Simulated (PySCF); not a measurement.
`COC(=O)CC[Si@@H](N)O[SiH3]`: 4 charge schemes on one density

Species: C4H13NO3Si2.
SMILES with atom numbers: `[CH3:1][O:2][C:3](=[O:4])[CH2:5][CH2:6][Si@@H:7]([NH2:8])[O:9][SiH3:10]` (hydrogens: H11, H12, H13 on C1; H14, H15 on C5; H16, H17 on C6; H18 on Si7; H19, H20 on N8; H21, H22, H23 on Si10)

Cartesian coordinates in Å at the GFN2-xTB level; atoms count from 1:
```
atom  x, y, z in Å
C1    -4.159   -0.428   -0.538
O2    -2.757   -0.650   -0.468
C3    -1.946    0.411   -0.602
O4    -2.338    1.534   -0.787
C5    -0.505    0.006   -0.434
C6    -0.100    0.220    1.028
Si7    1.726   -0.207    1.341
N8     1.921   -1.872    0.945
O9     2.705    0.617    0.349
Si10   3.347    1.274   -0.982
H11   -4.544   -0.889   -1.448
H12   -4.364    0.645   -0.551
H13   -4.618   -0.891    0.335
H14    0.114    0.632   -1.076
H15   -0.384   -1.041   -0.707
H16   -0.285    1.261    1.293
H17   -0.742   -0.384    1.669
H18    2.154    0.234    2.672
H19    1.334   -2.558    1.390
H20    2.855   -2.232    0.833
H21    2.651    0.759   -2.162
H22    4.752    0.868   -0.976
H23    3.181    2.719   -0.842
```

Density: PBE0/pcSseg-1 (PySCF); schemes: Mulliken, IAO, Hirshfeld and ESP-fitted. Isolated species at its GFN2-xTB geometry (one conformer only). GFN2-xTB frequencies show an imaginary mode (34i cm⁻¹), so this geometry is no minimum at that level.

Task: Tabulate the Mulliken, IAO, Hirshfeld and ESP-fitted charges.

Result: In e:

| atom | environment | Mulliken | IAO | Hirshfeld | ESP-fitted |
| --- | --- | --- | --- | --- | --- |
| C1 | methoxy carbon | -0.043 | -0.222 | -0.038 | -0.184 |
| O2 | ester single-bonded oxygen | -0.471 | -0.347 | -0.103 | -0.328 |
| C3 | ester carbonyl carbon | +0.433 | +0.525 | +0.216 | +0.690 |
| O4 | ester carbonyl oxygen | -0.417 | -0.473 | -0.266 | -0.534 |
| C5 | sp3 carbon next to a carbonyl | -0.208 | -0.295 | -0.078 | -0.172 |
| C6 | sp3 carbon bound to silicon | -0.596 | -0.568 | -0.162 | -0.219 |
| Si7 | oxygen-bound silicon | +1.144 | +1.254 | +0.452 | +0.717 |
| N8 | silicon-bound nitrogen | -0.652 | -0.858 | -0.317 | -0.980 |
| O9 | siloxane oxygen | -0.731 | -0.887 | -0.301 | -0.399 |
| Si10 | oxygen-bound silicon | +0.709 | +0.888 | +0.395 | +0.591 |
| H11 | methyl hydrogen | +0.119 | +0.153 | +0.051 | +0.122 |
| H12 | methyl hydrogen | +0.134 | +0.163 | +0.041 | +0.126 |
| H13 | methyl hydrogen | +0.119 | +0.155 | +0.051 | +0.123 |
| H14 | methylene hydrogen | +0.157 | +0.153 | +0.046 | +0.066 |
| H15 | methylene hydrogen | +0.143 | +0.160 | +0.040 | +0.052 |
| H16 | methylene hydrogen | +0.154 | +0.155 | +0.041 | +0.064 |
| H17 | methylene hydrogen | +0.141 | +0.146 | +0.036 | +0.080 |
| H18 | Si–H hydrogen | -0.147 | -0.184 | -0.098 | -0.184 |
| H19 | N–H hydrogen | +0.188 | +0.264 | +0.118 | +0.371 |
| H20 | N–H hydrogen | +0.191 | +0.265 | +0.118 | +0.378 |
| H21 | Si–H hydrogen | -0.123 | -0.152 | -0.080 | -0.121 |
| H22 | Si–H hydrogen | -0.124 | -0.147 | -0.083 | -0.127 |
| H23 | Si–H hydrogen | -0.120 | -0.145 | -0.079 | -0.130 |

Mean size of the charges over all atoms: IAO 0.372 e, Mulliken 0.316 e, ESP-fitted 0.294 e, Hirshfeld 0.140 e. Each set sums to the total charge, 0, to within 0.001 e. The Hirshfeld scheme weights the molecular density at each point by an atom's share of the summed free-atom densities. The Mulliken scheme counts on each atom the diagonal of the density matrix times the overlap matrix over that atom's basis functions.

Lowest charge. The schemes don't all agree: Mulliken O9 (-0.731); IAO O9 (-0.887); Hirshfeld N8 (-0.317); ESP-fitted N8 (-0.980).

Highest charge. All schemes agree: Mulliken Si7 (+1.144); IAO Si7 (+1.254); Hirshfeld Si7 (+0.452); ESP-fitted Si7 (+0.717).

Task: Sum the charges by element, for elements with more than one atom.

Result: 
```csv
element,atoms,Mulliken,IAO,Hirshfeld,ESP-fitted
C,4,-0.415,-0.561,-0.063,+0.115
O,3,-1.619,-1.708,-0.670,-1.261
Si,2,+1.853,+2.142,+0.847,+1.308
H,13,+0.833,+0.985,+0.203,+0.818
```

Task: How many electrons does the IAO scheme count on Si10?

Result: Z − q = 14 − (+0.888) = 13.112.

The PBE0/pcSseg-1 NMR shielding run behind this (23 atoms in its input) took 76 s of wall time on one thread of Arm Neoverse V2, with a peak memory of 1.2 GiB. The host was shared with other jobs.
